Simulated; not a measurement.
The numbers below are computed, except where a source is named.
Cl5+, 12 electrons, occupied as [Ne] 3s2. Code: a radial shooting solver on a logarithmic mesh with Libxc functionals. Model: scalar-relativistic Kohn-Sham, r2SCAN, spin-polarised, spherical densities, finite nucleus; meta-GGA in the generalised Kohn-Sham scheme; Fermi nuclear charge, rms radius 3.3654 fm.

Unscreened Slater integrals over Kohn-Sham orbitals (eV). They are taken over the spin-up orbitals.

integral     value
F0(3s,3s)   18.574
F0(3s,2p)   24.406
G1(3s,2p)   2.0604
F0(3s,2s)   24.139
G0(3s,2s)   1.6449
F0(3s,1s)   27.018
G0(3s,1s)  0.90018
F0(2p,2p)   61.896
F2(2p,2p)   28.794
F0(2p,2s)   58.347
G1(2p,2s)   34.474
F0(2p,1s)   86.165
G1(2p,1s)   12.769
F0(2s,2s)   56.004
F0(2s,1s)   78.976
G0(2s,1s)   6.7304
F0(1s,1s)   281.59

The calculation behind this took 0.09 s of wall time on one thread (processor not recorded).
